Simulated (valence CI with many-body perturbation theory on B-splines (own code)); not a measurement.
Values are calculated unless marked as measured or tabulated.
**Mt⁹⁶⁺: what each term of the Hamiltonian does**

Level of theory: valence CI with perturbative core correlation (CI+MBPT): three valence electrons over a frozen Dirac-Fock core [Ne], a basis of 11 s, 11 p, 9 d, 7 f, 5 g, 2 h, 1 i functions for each j, with the one-electron correlation potential Σ1, the two-electron term Σ2, the three-electron term Σ3, Breit, model QED; selected CI, second order for the rest (own B-spline code, finite nucleus).

The last digits are not significant, and no measured levels were compared; by estimate large intervals hold to a few tenths of a per cent, small ones and those within an open d or f shell to about a per cent.

Each rung adds one term. CI alone is the Dirac-Coulomb CI over the frozen core; QED comes last and gives the full result, which names the levels. Energies are above (3s^2 3p1/2) J=1/2 on the same rung, in Ry.

Levels are named by their leading jj configuration (3d3/2^4 stands for four electrons in 3d with j = 3/2), which in mixed levels can hold well under half, so a name can repeat and another be missing. Letters in brackets count levels of one name in rising energy.

| Level | CI alone | + Σ1 | + Σ2 | + Σ3 | + Breit | Full |
| --- | --- | --- | --- | --- | --- | --- |
| (3s 3p1/2^2) J=1/2 | 23.36 | 23.33 | 23.31 | 23.31 | 24.79 | 23.50 |
| (3s^2 3p3/2) J=3/2 | 192.71 | 192.76 | 192.78 | 192.78 | 190.69 | 190.66 |
| (3s 3p1/2 3p3/2) J=3/2 [a] | 211.98 | 211.99 | 212.03 | 212.04 | 211.32 | 210.04 |
| (3s 3p1/2 3p3/2) J=5/2 | 214.52 | 214.54 | 214.56 | 214.56 | 213.64 | 212.33 |
| (3s 3p1/2 3p3/2) J=3/2 [b] | 216.20 | 216.21 | 216.23 | 216.23 | 214.97 | 213.98 |
| (3s 3p1/2 3p3/2) J=1/2 | 218.01 | 218.03 | 218.01 | 218.01 | 217.32 | 216.01 |
| (3s^2 3d3/2) J=3/2 | 222.38 | 222.40 | 222.35 | 222.35 | 220.70 | 219.91 |
| (3s 3p1/2 3d3/2) J=3/2 [a] | 237.49 | 237.48 | 237.50 | 237.50 | 236.88 | 235.11 |
| (3s 3p1/2 3d3/2) J=5/2 | 240.30 | 240.28 | 240.29 | 240.28 | 239.34 | 237.61 |
| (3p1/2^2 3p3/2) J=3/2 | 240.10 | 240.08 | 240.07 | 240.07 | 240.21 | 237.97 |
| (3s 3p1/2 3d3/2) J=1/2 | 243.77 | 243.75 | 243.72 | 243.71 | 243.05 | 241.32 |
| (3s 3p1/2 3d3/2) J=3/2 [b] | 245.61 | 245.59 | 245.54 | 245.53 | 245.24 | 243.22 |
| (3s^2 3d5/2) J=5/2 | 256.64 | 256.69 | 256.67 | 256.67 | 253.87 | 253.49 |
| (3p1/2^2 3d3/2) J=3/2 | 265.64 | 265.59 | 265.56 | 265.56 | 266.33 | 263.33 |
| (3s 3p1/2 3d5/2) J=5/2 [a] | 276.31 | 276.32 | 276.32 | 276.32 | 274.95 | 273.30 |
| (3s 3p1/2 3d5/2) J=7/2 | 278.58 | 278.59 | 278.58 | 278.57 | 276.91 | 275.26 |
| (3s 3p1/2 3d5/2) J=5/2 [b] | 279.72 | 279.74 | 279.72 | 279.72 | 278.22 | 276.57 |
| (3s 3p1/2 3d5/2) J=3/2 | 279.86 | 279.87 | 279.85 | 279.84 | 278.52 | 276.86 |
| (3p1/2^2 3d5/2) J=5/2 | 304.10 | 304.08 | 304.03 | 304.03 | 304.06 | 301.13 |

(1) How does the ionisation energy move along the ladder, and which term matters most?

## Answers

(1) CI alone 18217, + Σ1 18219, + Σ2 18219, + Σ3 18219, + Breit 18172, + QED 18167 eV. The largest step is Breit, -47 eV. NIST lists 18200 ± 400 eV (theoretical).

Timing: the run behind this took 1.7 min (wall time) on one thread of Arm Neoverse V1. The host was shared with other jobs.
